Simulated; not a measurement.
Species: CH$_{4}$S$_{3}$, SMILES `SC(S)S` (charge 0, multiplicity 1).

Q: Give a relaxed geometry from B3LYP-D3(BJ)/def2-TZVP run with an electronic-structure code.

A: Several could match; the one computed here: the end point of this relaxation, one of several conformers (outside a Z-matrix the atoms follow the SMILES, hydrogens last).
Bond lengths (Å): S1–C2 1.828, S1–H5 1.343, C2–S3 1.828, C2–S4 1.828, C2–H6 1.090, S3–H7 1.343, S4–H8 1.343. Bond angles (°): C2–S1–H5 96.0, S1–C2–S3 114.6, S1–C2–S4 114.6, S1–C2–H6 103.6, S3–C2–S4 114.6, S3–C2–H6 103.6, S4–C2–H6 103.6, C2–S3–H7 96.0, C2–S4–H8 96.0.
